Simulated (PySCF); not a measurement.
**Steps of a relaxation of Hg(NCS)2**

Hg(NCS)2 (singlet). PySCF 2.14.0, RKS PBE0, Hg def2-SVP with ECP60, N def2-SVP, C def2-SVP, S def2-SVP; non-relativistic Hamiltonian with scalar-relativistic core potentials where named; density fitting; no spin-orbit coupling. Origin of the start: template. Columns: position (Å) and force (eV/Å). Energies are counted from the last step; some of the 9 steps are shown. Forces carry noise of the integration grid, about 0.01 to 0.03 eV/Å.

Run from Python with OMP_NUM_THREADS=2. Where DIIS fails, smearing, a level shift and second-order steps follow.
It took 57 s on 2 threads of Arm Neoverse V1 (shared host), from the converged density of the start.

```xyz
7
step 0  E = 1.107 eV
Hg    0.0000    0.0000   -0.5605     0.00    0.00    1.40
N     1.7996    0.0000    0.2449     0.41    0.00   -0.54
C     2.8858    0.0000    0.7310     1.45    0.00    0.26
S     4.3553    0.0000    1.3886    -1.13    0.00   -0.42
N    -1.7996    0.0000    0.2449    -0.41    0.00   -0.54
C    -2.8858    0.0000    0.7310    -1.45    0.00    0.26
S    -4.3553    0.0000    1.3886     1.13    0.00   -0.42
```

```xyz
7
step 3  E = 0.157 eV
Hg    0.0000    0.0000    0.0677     0.00    0.00    0.59
N     1.9885    0.0000    0.1722    -0.90    0.00   -0.67
C     3.1036    0.0000    0.6014    -0.97    0.00    0.30
S     4.5153    0.0000    1.2769     0.85    0.00    0.07
N    -1.9885    0.0000    0.1722     0.90    0.00   -0.67
C    -3.1036    0.0000    0.6014     0.97    0.00    0.30
S    -4.5153    0.0000    1.2769    -0.85    0.00    0.07
```

```xyz
7
step 5  E = 0.003 eV
Hg    0.0000    0.0000    0.1966     0.00    0.00   -0.03
N     1.9465    0.0000    0.1426    -0.12    0.00   -0.14
C     3.0393    0.0000    0.6260     0.29    0.00    0.23
S     4.5054    0.0000    1.2175    -0.07    0.00   -0.08
N    -1.9465    0.0000    0.1426     0.12    0.00   -0.14
C    -3.0393    0.0000    0.6260    -0.29    0.00    0.23
S    -4.5054    0.0000    1.2175     0.07    0.00   -0.08
```

Where does the relaxation end?

It converges at step 8 in C2v:
```xyz
7
step 8  E = 0
Hg    0.0000    0.0000    0.1963
N     1.9510    0.0000    0.1434
C     3.0431    0.0000    0.6353
S     4.5141    0.0000    1.2076
N    -1.9510    0.0000    0.1434
C    -3.0431    0.0000    0.6353
S    -4.5141    0.0000    1.2076
```

How did the contacts change?


```csv
contact,start (Å),end (Å)
Hg1–N2 (NCS),1.972,1.952
Hg1–N5 (NCS),1.972,1.952
```
